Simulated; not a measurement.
The numbers below are computed, except where a source is named.
Mt I, configuration [Rn] 5f14 6d7 7s2 (a chosen configuration; the ground configuration is not known).

Level of theory: Dirac Kohn-Sham, BLYP, spin-unpolarised, spherical densities, point nucleus; open shells fill j = l - 1/2 first (a radial shooting solver on a logarithmic mesh with Libxc functionals).

Energy parts (eV):
part                       energy
total                 -1199196.20
kinetic                1693914.51
electron-nucleus      -3306004.72
Hartree                 431100.64
exchange-correlation    -18206.63

Orbitals (lengths in bohr, moments of r in powers of bohr; <r^-3> diverges for s and p1/2):
orbital  occ.  eigenvalue (eV)  <r^-3>      <r^2>       <r^4>
1s1/2       2        -178948.6       -  0.0001530   7.270e-08
2s1/2       2        -35878.08       -   0.002190   8.911e-06
2p1/2       2        -34720.97       -   0.001438   4.787e-06
2p3/2       4        -25381.54   66670   0.002592  0.00001329
3s1/2       2        -9525.299       -    0.01444   0.0003210
3p1/2       2        -9012.219       -    0.01274   0.0002637
3p3/2       4        -6767.054   17880    0.01874   0.0005505
3d3/2       4        -6036.448    3233    0.01375   0.0003332
3d5/2       6        -5641.789    2203    0.01528   0.0004027
4s1/2       2        -2670.945       -    0.06520    0.006084
4p1/2       2        -2431.577       -    0.06378    0.005960
4p3/2       4        -1799.160    5168    0.08826     0.01126
4d3/2       4        -1446.995   909.4    0.08424     0.01079
4d5/2       6        -1342.514   598.2    0.09128     0.01261
4f5/2       6        -879.4500   161.2    0.07908     0.01060
4f7/2       8        -849.0782   146.7    0.08220     0.01140
5s1/2       2        -668.1887       -     0.2555     0.09073
5p1/2       2        -565.0276       -     0.2679      0.1013
5p3/2       4        -388.2082    1436     0.3689      0.1921
5d3/2       4        -243.7622   225.3     0.4234      0.2641
5d5/2       6        -218.5095   144.9     0.4605      0.3130
5f5/2       6         -51.0852   27.07     0.6927      0.8379
5f7/2       8         -46.1782   24.10     0.7296      0.9372
6s1/2       2        -111.4891       -      1.113       1.752
6p1/2       2         -76.6750       -      1.310       2.492
6p3/2       4         -43.1045   251.2      1.991       5.899
6d3/2       4          -6.8577   20.68      4.293       35.19
6d5/2       3          -4.6931   11.73      5.297       56.94
7s1/2       2          -7.9785       -      8.346       111.8
7p1/2       0          -2.3941       -      16.35       496.4

The highest occupied level is 6d5/2 at -4.693 eV. The density falls to 0.001 e/bohr^3 at r = 4.57 bohr.

The calculation behind this took 0.35 s of wall time on one thread (processor not recorded).
